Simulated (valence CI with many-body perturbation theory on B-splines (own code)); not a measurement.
Bk²⁶⁺: key properties

Calculated by configuration interaction combined with many-body perturbation theory (CI+MBPT): three valence electrons over a frozen Dirac-Fock core [Xe] 4f14, radial functions for each j: 7 s, 7 p, 8 d, 6 f, 4 g, 1 h, with the one-electron correlation potential Σ1, the two-electron term Σ2, the three-electron term Σ3, Breit, model QED; selected CI, second order for the rest, scaled by the run's own slope (own B-spline code, finite nucleus).

No measured spectrum was set against this ion. As an estimate, large intervals hold to a few tenths of a per cent, small ones and those within an open d or f shell to about a per cent. Excitations out of the core, of the other parity, are not computed and may begin above about 91.2 eV (a cautious bound); beyond it only levels of the ground parity were kept, without lifetimes.

Levels are named by their leading jj configuration (3d3/2^4 stands for four electrons in 3d with j = 3/2), which in mixed levels can hold well under half, so a name can repeat and another be missing.

Rates and lifetimes use the calculated energies. Strong lines usually hold to 10 to 20 %, long lifetimes can be off by a factor of two.

Task: What is the ground level?

Result: (5d3/2^3) J=3/2, composition 46 % 5d3 4F + 38 % 5d3 2D + 11 % 5d3 2P, g = 0.717.

Task: How well does LS coupling describe the low levels?

Result: Among the lowest 20 levels the leading LS term, summed over configurations, holds 58 % on average. For single configurations the figures are 58 % in LS and 98 % in jj coupling. Terms mix most in the J = 3/2 level at 14.81 eV, where the leading one holds 39 %.

Task: What is the ionisation energy?

Result: 734.39 eV; NIST lists 733 ± 4 eV (theoretical).

The calculation behind this needed 68 s of wall time on one thread of Intel Xeon at 2.3 GHz. The host was shared with other jobs, which can slow a run.
